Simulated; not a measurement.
All-electron atom: In+ in [Kr] 4d10 5s2.

Method: non-relativistic Kohn-Sham, r2SCAN, spin-polarised, spherical densities, point nucleus; meta-GGA in the generalised Kohn-Sham scheme; relativity is left out, which matters for an element this heavy; computed with a radial shooting solver on a logarithmic mesh with Libxc functionals.

Energy parts (eV):
part                       energy
total                 -156258.923
kinetic                156197.030
electron-nucleus      -371385.569
Hartree                 63175.763
exchange-correlation    -4246.147

Orbitals (lengths in bohr, moments of r in powers of bohr; <r^-3> diverges for s and p1/2):
orbital,occ.,eigenvalue (eV),<r^2>,<r^-3>,<1/r>
1s,2,-26854.28,0.001291,-,48.47
2s,2,-3953.608,0.02119,-,11.07
2p,6,-3689.420,0.01599,3800,11.06
3s,2,-759.1744,0.1486,-,3.986
3p,6,-650.5535,0.1439,686.7,3.898
3d,10,-450.2492,0.1248,108.3,3.746
4s,2,-121.6036,0.8769,-,1.555
4p,6,-85.9362,1.003,117.2,1.443
4d,10,-27.8387,1.621,12.31,1.149
5s,2,-14.4093,7.553,-,0.4929
5p,0,-8.1865,10.73,8.290,0.4068

The highest occupied level is 5s at -14.409 eV. The density falls to 0.001 e/bohr^3 at r = 4.07 bohr.

Timing: the run behind this took 0.28 s (wall time) on one thread (processor not recorded).
